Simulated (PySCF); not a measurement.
C2H6Cl2GeO (SMILES C[O][Ge]([CH3])([Cl])[Cl]), singlet, geometry from GFN2-xTB, atoms displaced at random by about 0.03 Å a coordinate. Base run: B3LYP/STO-3G, gradient (PySCF).

The PySCF input:
```python
from pyscf import gto, scf, dft

mol = gto.Mole()
mol.atom = '''
    C     2.226279   -1.342336   -0.875432
    O     1.354520   -0.252349   -0.972604
    Ge   -0.225032   -0.068900   -0.100261
    C    -1.703265   -1.238328   -0.697348
    Cl   -0.643214    1.986711   -0.478479
    Cl    0.165769   -0.371903    1.965276
    H     1.786896   -2.221217   -1.378787
    H     2.381809   -1.619137    0.287169
    H     3.104351   -1.023067   -1.362655
    H    -2.632617   -0.928529   -0.234304
    H    -1.805134   -1.097561   -1.794446
    H    -1.498617   -2.258161   -0.453427
'''
mol.basis = 'sto-3g'
mol.charge = 0
mol.spin = 0
mol.verbose = 3
mol.build()

mf = dft.RKS(mol)
mf.xc = 'b3lyp'
mf.kernel()
g = mf.nuc_grad_method()
grad = g.kernel()
```

The coordinate followed is x of atom 7.

Each row names what was changed in the base input (with any setting that the change needs).

```tsv
change	dE/dx (Eh/bohr)	net force (Eh/bohr)
base	-0.006402	0.000029
grids.level = 5; grid_response = on	-0.006403	0.000000
finite difference step (bohr) = 1e-3; conv_tol = 1e-11	-0.006412	-
grid_response = on	-0.006412	0.000000
finite difference step (bohr) = 1e-5; conv_tol = 1e-11	-0.006412	-
grids.level = 0; grid_response = on	-0.006433	0.000000
finite difference step (bohr) = 0.05; conv_tol = 1e-11	-0.006436	-
conv_tol = 1e-4	-0.006406	0.000029
conv_tol = 1e-6	-0.006404	0.000029
grids.level = 1; grid_response = off	-0.006390	0.000329
finite difference step (bohr) = 0.01; conv_tol = 1e-11	-0.006413	-
grids.level = 0; grid_response = off	-0.006146	0.009277
```

The net force is zero for an exact gradient.
